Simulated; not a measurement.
Program: an electronic-structure code. Geometries: PBE0-D4/def2-TZVP. ΔE: electronic, gas phase. CCSD(T)/CBS is the MP2 limit (def2-TZVPP, def2-QZVPP) plus CCSD(T) − MP2 in def2-TZVPP, frozen cores. This one scheme is used for every species. DFT in def2-TZVPP. Each species was taken in one conformer, which may not be the lowest.

Reaction (ligand exchange at a B–C bond): `CCB(C)N` + NH₃ → `CCB(N)N` + CH₄

```json
{"level": "LC-ωPBE", "ΔE (kcal/mol)": "-21.9"}
{"level": "MP2/def2-SVP", "ΔE (kcal/mol)": "-23.8"}
```

Problem. What does CCSD(T)/CBS give? (Best estimate.)

Solution. The calculation gave: -20.9 kcal/mol. The listed levels differ from it by -1.0, -2.9 kcal/mol.

Largest T1 diagnostic among the species: 0.010.

At CCSD(T), def2-SVP lies −2.4 kcal/mol from the extrapolated value and def2-TZVPP −0.1 kcal/mol. Leaving LDA and LC-ωPBE aside and taking each functional with its dispersion term where it has one, the values, not all of them listed here, spread over 2.2 kcal/mol, from BHLYP-D4 to revPBE-D4. LDA lies −0.8 kcal/mol from PBE without D4. From BLYP to BHLYP (50 % exact exchange), in def2-TZVPP and without D4, ΔE moves by −0.8 kcal/mol.

CCSD(T)/CBS has its own doubt, a few kJ/mol and more with outer-core shells, so smaller differences from it don't rank the levels.

Wall times of runs on species here (4 to 15 atoms): revPBE-D4/def2-TZVPP single point (4 runs), 0.25 to 2.6 s each; CCSD(T)/def2-TZVPP single point (4 runs), 0.55 s to 14 min each. They ran on 2 to 4 threads of AMD EPYC 7R13 or Arm Neoverse V1 (where recorded). Some hosts were shared with other jobs. The program was a development build.
